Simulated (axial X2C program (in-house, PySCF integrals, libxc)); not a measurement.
# Low determinants of RfBr at the PBE0 level, spin-free

All values were computed with an axial X2C code built on PySCF integrals. Spin-free means the one-electron spin-free X2C Hamiltonian. Basis: Rf dyall-v2z [12s14p10d8f], Br dyall-v2z [7s8p5d] (cores contracted in-house); Gaussian nuclei, density fitting, unrestricted open shells. Masses: Rf 267 u (mass number), Br 78.918 u.

Search at 2.553 Å (vertical energies from the lowest determinant):

| ΔE (eV) | state | electrons beyond evenly filled partner blocks | electrons in σ, π, δ, φ |
| --- | --- | --- | --- |
| 0.00 | M_S = 1/2, Λ = 2 | δ+α | 50 56 25 8 |
| 0.21 | M_S = 1/2, Λ = 1 | π+α | 50 57 24 8 |
| 0.50 | M_S = 1/2, Λ = 0 | σα | 51 56 24 8 |
| 1.57 | M_S = 3/2, Λ = 0 | σα, δ+α, δ-α | 49 56 26 8 |
| 1.62 | M_S = 3/2, Λ = 3 | σα, π+α, δ+α | 49 57 25 8 |
| 1.72 | M_S = 3/2, Λ = 1 | σα, π-α, δ+α | 49 57 25 8 |
| 1.86 | M_S = 3/2, Λ = 2 | 2 × σα, δ+α | 50 56 25 8 |

Lowest determinant, M_S = 1/2, Λ = 2 (beyond evenly filled blocks: δ+α): Re = 2.546 Å, ωe = 217.8 cm⁻¹.

The determinant in row 2 of the search, M_S = 1/2, Λ = 1 (beyond evenly filled blocks: π+α), was followed along the bond at PBE0; measured from the minimum of the lowest determinant it gives:

Te = 0.209 eV (1689 cm⁻¹), Re = 2.567 Å, ωe = 213.7 cm⁻¹.

Task: Compare the bond of the determinant in row 2 with that of the lowest one.

Result: At PBE0 its Re is 0.021 Å longer and its force constant, which goes as ωe², is 0.96 times that of the lowest determinant. T0 ≈ Te + Δωe/2 = 1689 + (-2) = 1687 cm⁻¹.

The search compares states at one distance, so a state with another bond length can lie lower; it is not exhaustive and yields mostly the lowest determinant of each block pattern, so other components and higher states of one pattern are missing. These are energies of single determinants, not of spin-adapted states; PBE0 term energies can be off by some tenths of an eV, and the functional has no current term. The lowest determinant need not be the ground state where others lie within half an eV. Spin–orbit coupling is large for these atoms, so the spin-free order is a model.

Cost: 3 timed runs behind this (inputs of 2 atoms) needed 12 s to 1.7 min of wall time each, on one thread (processor not recorded).
